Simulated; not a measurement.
Results of a calculation; reference values are marked as such.
Excited configurations of Hs III: one electron is placed in a higher orbital outside [Rn] 5f14 6d4 7s1. The ground configuration is [Rn] 5f14 6d5 7s1. Code: a radial shooting solver on a logarithmic mesh with Libxc functionals. Model: non-relativistic Kohn-Sham, r2SCAN, spin-polarised, spherical densities, point nucleus; open shells are filled with parallel spins first (spin-orbit coupling, left out, can overturn this in heavy ions); meta-GGA in the generalised Kohn-Sham scheme; relativity is left out, which matters for an element this heavy. Excitation = E - E(ground); binding = E(ion) - E, where the ion is the core of charge +3; n* = 3/sqrt(2 binding) in atomic units, and the quantum defect is n - n*.

6f: excitation (eV) 23.731; binding (eV) 9.180; n* 3.652; quantum defect 2.348; eigenvalue (eV) -6.903; <r> (bohr) 4.399
7p: excitation (eV) 14.324; binding (eV) 18.587; n* 2.567; quantum defect 4.433; eigenvalue (eV) -15.667; <r> (bohr) 3.358
7d: excitation (eV) 21.770; binding (eV) 11.141; n* 3.315; quantum defect 3.685; eigenvalue (eV) -9.198; <r> (bohr) 4.751
7f: excitation (eV) 27.018; binding (eV) 5.894; n* 4.558; quantum defect 2.442; eigenvalue (eV) -4.841; <r> (bohr) 8.548

The Delta-SCF ionisation energy is 32.911 eV (NIST Atomic Spectra Database: 29.3 eV, semi-empirical). Self-interaction in the functional shifts the binding energies and quantum defects, so they are the method's values and not measured ones. Relativity is left out here, which matters for elements this heavy. Open shells are spherical and high-spin; term and fine-structure splittings are not resolved.

Timing: 6 timed runs behind this needed 0.27 to 0.38 s of wall time each (median 0.29 s), on one thread (processor not recorded).
